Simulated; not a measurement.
The numbers below are computed, except where a source is named.
At XV, 71 electrons, occupied as [Xe] 4f13 5d4 (not the ground configuration). Level of theory: scalar-relativistic Kohn-Sham, PBEsol, spin-polarised, spherical densities, finite nucleus; open shells are filled with parallel spins first (spin-orbit coupling, left out, can overturn this in heavy ions); Fermi nuclear charge, rms radius 5.5391 fm (a radial shooting solver on a logarithmic mesh with Libxc functionals).

Radial electron density D(r) = 4 pi r^2 rho(r):

r (bohr)  D(r) (e/bohr)  spin D(r)
0.001523          26.08  -0.000363
0.001999          36.83  -0.000505
0.002624          50.67  -0.000683
0.003444          67.41  -0.000888
0.004521          85.83   -0.00110
0.005934          103.3   -0.00129
0.007726          115.7   -0.00141
0.01014           120.0   -0.00143
0.01331           115.1   -0.00116
0.01747           107.3   0.000510
0.02293           109.2    0.00843
0.0301            129.3     0.0380
0.03951           155.9      0.126
0.05145           161.2      0.318
0.06753           139.3      0.645
0.08864           128.6      0.955
0.1164            149.0      0.956
0.1527            144.6      0.824
0.2005            100.1       1.73
0.261             91.23       3.80
0.3426            103.5       4.24
0.4497            72.28       2.05
0.5903            37.05       2.26
0.7748            25.56       5.50
1.017             14.22       5.37
1.324             3.955       2.13
1.738            0.4251      0.302
2.282           0.01471     0.0126
2.995         0.0001141   0.000108

D(r) has 4 maxima, at r = 0.00998, 0.0471, 0.131, 0.332 bohr, and minima at 0.0195, 0.0838, 0.237 bohr, inside which lie 1.87, 10.93, 30.06 electrons.

Cost: the calculation behind this took 0.33 s of wall time on one thread (processor not recorded).
